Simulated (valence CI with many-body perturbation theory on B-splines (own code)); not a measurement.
Values are calculated unless marked as measured or tabulated.
Run record, Rf LXIV

Method: valence CI with perturbative core correlation (CI+MBPT): five valence electrons over a frozen Dirac-Fock core [Kr], a basis of 5 s, 5 p, 3 d, 3 f functions for each j, with the one-electron correlation potential Σ1 (screened to all orders), the two-electron term Σ2, the three-electron term Σ3, Breit, model QED; selected single and double excitations, second order for the rest, scaled by the run's own slope (own B-spline code, finite nucleus).

Command, and the settings that its task file holds:

```sh
python run_cv.py task.json out
```

```
atom Rf  Z=104  mass_number=267  rms_radius_fm=5.9532
core [Kr]
valence 4d5
avg = 1
basis = S
breit = 1
cap = 10000
capref = 1200
cscale = 1
de = 0.0
dress = 0
eps = 2e-08
extrap = 1
h = 0.27
hh = 1
l2 = 3
lcore = 6
maxit = 60
n2 = 5
natural = 0
nlev = 20
nno = [2, 2, 1, 1, 0]
nroot = 26
nsp = [3, 3, 2, 2, 0]
pt2 = 1
qed = 1
rpa = 1
s1 = 1
s2 = 1
s3 = 1
screen = 1
tol = 2e-05
whole = 1
```

It took 35 s on 1 thread of Arm Neoverse V1 (shared host).

Log. The first blocks belong to the next ion, which gives the ionisation energy. Fields: 2J, parity (1 odd), roots, reference size, generating configurations, candidates as configurations/state functions, variational space P, stored matrix elements, Davidson steps; e2 is the range of second-order energies in hartree. The first line gives the box (bohr), its intervals, the orbitals and the steps of their self-consistent field. Window is the range of levels sought, series limit the energy at which the first omitted orbital would enter, core excitation an estimate of the first excitation out of the core, left out the lowest levels not solved, and shifts from estimates the range by which levels moved from their first estimate, all in cm⁻¹.

```
rmax 2.3 intervals 55 orbitals 27 references ['4d5', '4d4 4f', '4d3 4f2', '4d4 5s', '4d2 4f3'] scf 4 t 1.0
2J=0 par=0 roots 2 ref 26 generators 4 cand 859/1478 P 366/594 nnz 0 it 0
2J=0 par=0 roots 2 ref 26 generators 8 cand 1201/2407 P 510/905 nnz 0 it 0
   second order: generators 11 cand 1618/3352 e2 -0.00001 -0.00000
reference levels 1532, estimated 28, window 1796806 1/cm; series limit 20275611, core excitation 2273414
2J=5 par=0 roots 7 ref 183 generators 9 cand 2407/56164 P 322/3731 nnz 3.2e+06 it 4
2J=5 par=0 roots 7 ref 183 generators 13 cand 2294/55099 P 738/8697 nnz 1.4e+07 it 5
   second order: generators 14 cand 1878/50133 e2 -0.00003 -0.00002
2J=7 par=0 roots 5 ref 192 generators 7 cand 2393/59989 P 298/3734 nnz 3.5e+06 it 4
2J=7 par=0 roots 5 ref 192 generators 9 cand 2284/58932 P 661/8012 nnz 1.3e+07 it 4
   second order: generators 10 cand 1921/54654 e2 -0.00003 -0.00002
2J=3 par=0 roots 5 ref 141 generators 7 cand 2024/38194 P 411/3689 nnz 3e+06 it 5
2J=3 par=0 roots 5 ref 141 generators 9 cand 2213/42217 P 738/7570 nnz 9.8e+06 it 5
   second order: generators 11 cand 1886/38336 e2 -0.00002 -0.00002
2J=11 par=0 roots 2 ref 150 generators 4 cand 1600/34351 P 343/3043 nnz 2.4e+06 it 4
2J=11 par=0 roots 2 ref 150 generators 8 cand 2141/45588 P 536/4601 nnz 5e+06 it 4
   second order: generators 10 cand 1948/44030 e2 -0.00003 -0.00002
2J=9 par=0 roots 4 ref 181 generators 6 cand 1998/50121 P 341/3713 nnz 3.4e+06 it 5
2J=9 par=0 roots 4 ref 181 generators 8 cand 2209/54762 P 615/6869 nnz 9.7e+06 it 5
   second order: generators 10 cand 1935/51606 e2 -0.00003 -0.00002
2J=1 par=0 roots 3 ref 77 generators 6 cand 1947/20594 P 450/2497 nnz 0 it 4
2J=1 par=0 roots 3 ref 77 generators 10 cand 2142/22712 P 705/4400 nnz 3.2e+06 it 4
   second order: generators 10 cand 1887/20809 e2 -0.00002 -0.00001
2J=13 par=0 roots 1 ref 112 generators 2 cand 1259/24386 P 287/1980 nnz 0 it 3
2J=13 par=0 roots 1 ref 112 generators 5 cand 1942/33926 P 418/2967 nnz 2.1e+06 it 4
   second order: generators 5 cand 1811/32939 e2 -0.00002 -0.00002
left out: unestimated 2609271, estimated 2558670, shifts from estimates -37 to 29
operators 2.4
```

The Davidson iterations converged. The settings are bad on purpose, so the numbers may not be properties of the ion.

The last digits are not significant, and no measured levels were compared; by estimate large intervals hold to a few tenths of a per cent, small ones and those within an open d or f shell to about a per cent. The list stops below the first excitations out of the core. Only levels of the ground parity were solved; by the run's estimate the other parity begins above the list, which can be wrong where configurations are misplaced.

| Quantity | Value |
| --- | --- |
| Valence energy | -837.8395 hartree |
| Ionisation energy | 4288.8 eV (NIST: 4287 ± 19 eV (theoretical)) |
| Reference configurations for the orbitals | 4d5, 4d4 4f, 4d3 4f2, 4d4 5s, 4d2 4f3 |
| Radial orbitals | 27 |
| Box radius | 2.333 bohr |
| Largest variational space | 8697 |
| Lowest levels | (4d3/2^4 4d5/2) J=5/2 0.00, (4d3/2^3 4d5/2^2) J=5/2 [a] 99.10, (4d3/2^3 4d5/2^2) J=7/2 [a] 106.21, (4d3/2^3 4d5/2^2) J=3/2 [a] 107.45, (4d3/2^3 4d5/2^2) J=11/2 107.57, (4d3/2^3 4d5/2^2) J=9/2 110.99, (4d3/2^3 4d5/2^2) J=5/2 [b] 113.60, (4d3/2^3 4d5/2^2) J=7/2 [b] 116.00, (4d3/2^3 4d5/2^2) J=1/2 116.83, (4d3/2^3 4d5/2^2) J=3/2 [b] 128.37, (4d3/2^2 4d5/2^3) J=5/2 [a] 204.37, (4d3/2^2 4d5/2^3) J=7/2 [a] 210.39, (4d3/2^2 4d5/2^3) J=11/2 211.09, (4d3/2^2 4d5/2^3) J=9/2 [a] 212.11 eV |

Levels are named by their leading jj configuration (3d3/2^4 stands for four electrons in 3d with j = 3/2), which in mixed levels can hold well under half, so a name can repeat and another be missing. Letters in brackets count levels of one name in rising energy.
